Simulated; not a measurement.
Reactions of CH6AlFOSi (`C[SiH](F)[O][AlH2]`).

Gas-phase electronic energies from the program, PBE0-D4/def2-TZVP geometries. CCSD(T)/CBS adds triple-zeta CCSD(T) − MP2 to the extrapolated MP2 energy (def2 sets, frozen cores). This one scheme is used for every species. Double bonds are as drawn, so ΔE can hold a change between cis and trans. DFT in def2-TZVPP. Each species was taken in one conformer, which may not be the lowest.

| reaction | CCSD/CBS(def2) (kJ/mol) | ωB97X-V (kJ/mol) |
| --- | --- | --- |
| `C[SiH](F)[O][AlH2]` + `BN=C=O` → `O=C=[N][AlH2]` + `BO[SiH](C)F` | -10 | -10 |
| `C[SiH](F)[O][AlH2]` + `BBO` → `BBO[SiH](C)F` + `[OH][AlH2]` | 30 | 30 |
| `C[SiH](F)[O][AlH2]` + `[SiH3][CH2][AlH][Cl]` → `C[Si](F)(Cl)[O][AlH2]` + `[AlH2][CH2][SiH3]` | 62 | 58 |
| `C[SiH](F)[O][AlH2]` + `B[Si](F)(F)F` → `F[Si](F)(F)[AlH2]` + `BO[SiH](C)F` | 16 | 10 |
| `C[SiH](F)[O][AlH2]` + `OC[SiH](F)F` → `F[SiH](F)C[O][AlH2]` + `C[SiH](O)F` | 26 | 24 |
| `C[SiH](F)[O][AlH2]` + `N[SiH](Cl)Cl` → `C[SiH](F)N[SiH](Cl)Cl` + `[OH][AlH2]` | 63 | 60 |
| `C[SiH](F)[O][AlH2]` → `C[O][AlH2]` + `F[SiH]` | 455 | 454 |
| `C[SiH](F)[O][AlH2]` + `FCc1ccccc1` → `C[Si](F)(F)[O][AlH2]` + toluene | -259 | -244 |
| `C[SiH](F)[O][AlH2]` + `CCN` → `CC[NH][AlH2]` + `C[SiH](O)F` | 69 | 66 |
| `C[SiH](F)[O][AlH2]` + `C/C=C/S` → `C/C=C\[S][AlH2]` + `C[SiH](O)F` | 57 | 51 |

Problem. Give the CCSD(T)/CBS values in the same order. (Estimate.)

Solution. Computed: -9, 30, 61, 14, 25, 59, 456, -258, 66, 49 kJ/mol.

Largest T1 diagnostic: 0.017, for `BN=C=O`.

Wall times of runs on species here (3 to 15 atoms): PBE0-D4/def2-TZVPP single point (26 runs), 0.4 to 12 s each on 2 to 4 threads, plus one NVIDIA H100 GPU for 2 of the runs; PBE0-D4/def2-TZVP vibrational analysis (18 runs), 3.7 s to 10 min each on 2 to 4 threads, plus one NVIDIA H100 GPU for one of the runs. They ran on various AMD EPYC, Arm Neoverse and Intel Xeon processors (where recorded). Some hosts and some GPUs were shared, so the times are rough. The program was a development build.
